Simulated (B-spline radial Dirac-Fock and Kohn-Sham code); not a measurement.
Neutral francium: differential elastic cross section for electrons at 300 eV

These are calculated numbers from a B-spline atomic structure program; the model is relativistic (Dirac) partial waves in the static field of the Dirac-Fock atom with Furness-McCarthy exchange, without polarisation or absorption potentials.

```
θ (°)  dσ/dΩ (Å²/sr)  Sherman function
    0           73.8             0.000
    1           71.3             0.000
    2           64.7             0.000
    3           55.5             0.000
    5           36.5             0.000
    7           22.7             0.001
   10           12.2             0.004
   15           5.82             0.014
   20           3.40             0.027
   25           1.99             0.036
   30          0.962             0.038
   40          0.117            -0.198
   50          0.384            -0.069
   60          0.490             0.007
   70          0.197             0.089
   80        0.00456             0.719
   90         0.0661            -0.285
  100          0.126            -0.211
  110         0.0664            -0.254
  120         0.0171            -0.094
  130         0.0335             0.219
  140         0.0269             0.234
  150        0.00104            -0.435
  160         0.0885            -0.067
  170          0.293            -0.019
  180          0.407             0.000
```

Problem. What integrated cross sections go with this distribution?

Solution. The total elastic cross section is 7.02 Å², the first transport cross section 1.30 Å² and the second, weighted with (3/2) sin²θ, 2.12 Å². The mean deflection is ⟨1 − cos θ⟩ = 0.186, and 5.8 % of the collisions scatter beyond 90°.

On this grid of angles the cross section has minima near 40°, 80°, 120°, 150°, from interference among the few low partial waves with large phase shifts.
